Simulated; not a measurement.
The nuclear charge of the lawrencium ion Lr+ is varied continuously with 102 electrons held in [Rn] 5f14 7s2. All-electron calculation, scalar-relativistic Kohn-Sham, PBE, spin-unpolarised, spherical densities, finite nucleus; Fermi nuclear charge, rms radius 5.95 fm (estimated from 0.836 A^(1/3) + 0.57 fm). Program: a radial shooting solver on a logarithmic mesh with Libxc functionals. By the Hellmann-Feynman theorem dE/dZ = E(electron-nucleus)/Z, the electronic potential at the nucleus (averaged over a nucleus of fixed radius). The scalar-relativistic energy here is not variational (the density holds large components alone), so the two differ by a part that grows with Z.

| Z | E (hartree) | E(electron-nucleus)/Z (hartree) | HOMO | e(HOMO) (eV) | <r> HOMO (bohr) |
|---|---|---|---|---|---|
| 102 | -36541.1165 | -926.788 | 7s | -4.115 | 3.772 |
| 102.5 | -37014.2796 | -935.223 | 7s | -7.557 | 3.430 |
| 103 | -37491.8372 | -943.714 | 7s | -11.441 | 3.182 |
| 103.5 | -37973.8224 | -952.268 | 7s | -15.704 | 2.988 |
| 104 | -38460.2711 | -960.889 | 7s | -20.304 | 2.829 |

The central difference of E at Z = 103 is -959.543 hartree, to compare with the third column; the second derivative is -17.7 hartree.

Run times: 5 timed runs behind this needed 0.17 to 0.18 s of wall time each (median 0.17 s), on one thread (processor not recorded).
